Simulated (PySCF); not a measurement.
A mixed set of molecules. The calculation used TDDFT B3LYP/def2-SVPD, vertical, gas phase, core orbitals frozen in the response (PySCF 2.14.0, density-fitted response routines). Geometries: GFN2-xTB; one conformer of each isolated species. Triplets are in the Tamm–Dancoff approximation. 'Strongest' means the level of largest summed f among the lowest 8 singlets; it needn't be the same kind of state in each.

Question: Rank by computed lowest singlet excitation energy, lowest first.
A. `COCC1=CCOC1`
B. `CN[SiH2]C(=O)[SiH2]C`
C. `CO[SiH2]/C=C\[SiH2]N`
D. `C/C=C/COC(C)=O`
E. `C[C@@H]1COCCC1=O`
F. `C=CC[Si@@H](O)[SiH2]N`
G. `COCOC(=S)O[SiH3]`

Answer: B (2.22 eV), G (3.81 eV), E (4.30 eV), C (4.98 eV), F (5.13 eV), A (5.66 eV), D (5.90 eV).

```tsv
SMILES	S1 (eV)	first f ≥ 0.01 (nm)	gap (eV)	T1 (eV)	α (au)	strongest (eV)	S1 mainly
CN[SiH2]C(=O)[SiH2]C	2.22	297	3.73	1.62	104.2	5.94	H→L (96%)
COCOC(=S)O[SiH3]	3.81	237	5.21	3.50	98.7	5.92	H→L (100%)
C[C@@H]1COCCC1=O	4.30	218	6.06	3.77	75.9	7.45	H→L (97%)
CO[SiH2]/C=C\[SiH2]N	4.98	212	5.82	4.01	100.8	6.26	H→L (93%)
C=CC[Si@@H](O)[SiH2]N	5.13	242	5.95	4.22	102.9	6.68	H→L (93%)
COCC1=CCOC1	5.66	219	6.43	4.31	79.0	7.30	H→L (91%)
C/C=C/COC(C)=O	5.90	171	6.97	4.52	80.8	7.26	H-1→L (97%)
```

H and L stand for HOMO and LUMO.

Timing: 7 timed runs behind this (TDDFT B3LYP/def2-SVPD; inputs of 16 to 18 atoms) needed 52 s to 2.8 min of wall time each (median 85 s), on one thread of various Arm Neoverse and Intel Xeon processors (where recorded). Some hosts were shared with other jobs, which can slow a run.
